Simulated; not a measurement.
Cost against result

The pair of SiH₄ (SMILES [SiH4], atoms 1–5) and CH₂O₂ (SMILES OC=O, atoms 6–10), both closed shells, in one local arrangement (a lower one may exist), relaxed at PBE0-D4/def2-TZVP:

Si1  (0.103, -0.069, -1.842)
H2  (0.867, -1.281, -1.472)
H3  (0.903, 1.163, -1.657)
H4  (-1.133, 0.012, -1.009)
H5  (-0.342, -0.171, -3.257)
O6  (-1.046, 0.002, 1.880)
C7  (0.267, 0.096, 2.076)
O8  (1.093, 0.141, 1.211)
H9  (-1.198, -0.020, 0.919)
H10  (0.487, 0.127, 3.152)
(Å)

Interaction energies are counterpoise-corrected; the time is that of the whole pair.

Program: an electronic-structure code. Basis: as named in each row. Cores are frozen in the correlated methods. B3LYP uses VWN-RPA correlation. Extrapolation: Hartree–Fock as exp(−7.88 √X), correlation as X^−2.97.

Times are rough, for one single point on 4 threads of a shared host (AMD EPYC 7R43).

The estimate by CCSD(T) at an estimated basis limit (MP2 extrapolated from triple and quadruple zeta, plus CCSD(T) − MP2 in triple zeta) is -10.9 kJ/mol.

```csv
method,basis,time (s),interaction energy (kJ/mol),method less estimate
HF,STO-3G,under 1,6.8,17.7
PBE-D4,STO-3G,under 1,-4.4,6.5
SPW92,def2-SVP,under 1,-17.7,-6.9
PBE-D4,def2-SVP,under 1,-11.2,-0.3
B3LYP-D4,6-31G,under 1,-7.5,3.4
PBE0-D4,def2-SVP,1,-10.6,0.2
PBE-D4,def2-TZVPPD,2,-12.1,-1.2
revPBE-D4,def2-TZVPPD,3,-9.6,1.3
BLYP-D4,def2-TZVPPD,3,-10.4,0.4
wB97M-V,def2-SVP,3,-10.3,0.6
CCSD(T),def2-SVP,4,-3.5,7.3
PBE0-D4,def2-TZVPPD,4,-11.5,-0.7
B3LYP-D4,def2-TZVPPD,4,-11.2,-0.3
HSE06-D4,def2-TZVPPD,4,-11.4,-0.6
r2SCAN-D4,def2-TZVPPD,5,-11.4,-0.5
B2PLYP,def2-TZVPPD,8,-6.3,4.6
wB97X-V,def2-TZVPPD,8,-10.9,0.0
B97M-V,def2-TZVPPD,10,-12.4,-1.5
wB97M-V,def2-TZVPPD,10,-11.3,-0.5
MP2,def2-QZVPPD,25,-10.1,0.7
CCSD(T),def2-TZVPPD,160,-9.4,1.4
```

T1 diagnostic: at most 0.017.
